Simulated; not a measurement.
Reactions of CH₅BSe (`B[Se]C`).

Calculated with an electronic-structure code (gas phase, PBE0-D4/def2-TZVP geometries, no zero-point term in ΔE). CBS: MP2 limit from def2 TZ/QZ plus the TZ coupled-cluster correction, frozen cores. This one scheme is used for every species. DFT in def2-TZVPP. Elements past krypton have def2 core potentials. For Ga, Se, Sn outer-core shells are correlated without core-valence functions, which leaves a few kJ/mol of doubt a bond. Scalar relativity is left out up to krypton. One conformer a species, not always the lowest.

```csv
reaction,ωB97M-V (eV),ωB97X-V (eV)
`B[Se]C` + `OCF` → `C[Se]C(O)F` + BH₃,1.52,1.50
`B[Se]C` + `OC[SiH2]Cl` → `BOC[SiH2]Cl` + `C[SeH]`,-0.54,-0.54
`B[Se]C` + `[SiH3]Cl` → `B[Se][SiH2]Cl` + CH₄,-1.09,-1.06
`B[Se]C` + `CCN` → `BNCC` + `C[SeH]`,-0.65,-0.63
`B[Se]C` + `C[Si](O)(O)O` → `BO[Si](C)(O)O` + `C[SeH]`,-0.42,-0.43
`B[Se]C` + `FCCOCF` → `CC(F)OCCF` + `B[SeH]`,-0.25,-0.25
`B[Se]C` + `[OH][AlH2]` → `C[Se][AlH][OH]` + BH₃,-0.14,-0.14
`B[Se]C` + `[NH2][GaH2]` → `B[NH][GaH2]` + `C[SeH]`,-0.40,-0.38
`B[Se]C` + `[NH2][SnH3]` → `[BH2][SnH2][NH2]` + `C[SeH]`,1.17,1.14
`B[Se]C` + `[CH3][GaH][NH2]` → `C[NH][GaH][CH3]` + `B[SeH]`,0.42,0.40
```

(1) Give the CCSD(T)/CBS values in the same order. (An estimate is asked.)

Largest T1 diagnostic: 0.014, for `[NH2][GaH2]`.

## Answers

(1) The calculation gave: 1.58, -0.47, -1.11, -0.57, -0.34, -0.23, -0.14, -0.31, 1.16, 0.44 eV.

Wall times of runs on species here (4 to 15 atoms): PBE0-D4/def2-TZVPP single point (25 runs), 0.25 to 6.5 s each on 2 to 4 threads, plus one NVIDIA H100 GPU for 2 of the runs; PBE0-D4/def2-TZVP vibrational analysis (19 runs), 1.7 s to 3.3 min each on 2 to 4 threads. They ran on various AMD EPYC, Arm Neoverse and Intel Xeon processors (where recorded). Some hosts and some GPUs were shared, so the times are rough. The program was a development build.
